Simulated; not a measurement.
Reactions of `BF`.

Gas-phase electronic energies from the program, PBE0-D4/def2-TZVP geometries. CCSD(T)/CBS is the MP2 limit (def2-TZVPP, def2-QZVPP) plus CCSD(T) − MP2 in def2-TZVPP, frozen cores. This one scheme is used for every species. def2 core potentials past Kr. For Br, In outer-core shells are correlated without core-valence functions, which leaves a few kJ/mol of doubt a bond. Scalar relativity is left out up to krypton. Each species was taken in one conformer, which may not be the lowest. Close contacts that the SMILES don't draw, and that count in the energies: Br···B 2.32 Å in `BCBr`.

Question: Order these by ΔE at CCSD(T)/CBS, lowest first. (An estimate is asked.)
A. `BF` + `BC=C` → `B/C=C/B` + H–F
B. `BF` + `[NH2][AlH][OH]` → `B[O][AlH][NH2]` + H–F
C. `BF` + `BNCC=C` → `BN(B)CC=C` + H–F
D. `BF` + `N[SiH](O)CBr` → `BCBr` + `N[SiH](O)F`
E. `BF` + `[NH2][AlH2]` → `B[NH][AlH2]` + H–F
F. `BF` + `[SiH3][SiH2]CC=S` → `FB[SiH2][SiH3]` + `CC=S`
G. `BF` + `B1N[SiH2]1` → `BN1B[SiH2]1` + H–F
H. `BF` + `C[S][AlH][O][InH2]` → `FB[O][InH2]` + `C[S][AlH2]`

Answer: D (-9.9 kcal/mol), H (-5.1 kcal/mol), B (-0.5 kcal/mol), E (+3.0 kcal/mol), F (+5.9 kcal/mol), C (+9.6 kcal/mol), G (+12.2 kcal/mol), A (+30.7 kcal/mol).

Largest T1 diagnostic: 0.016, for `CC=S`.

Wall times of runs on species here (2 to 15 atoms): PBE0-D4/def2-TZVPP single point (21 runs), 0.15 to 6.5 s each; PBE0-D4/def2-TZVP vibrational analysis (19 runs), 1.2 s to 3.9 min each. They ran on 2 to 4 threads of various AMD EPYC, Arm Neoverse and Intel Xeon processors (where recorded). Some hosts were shared, and the program was a development build.
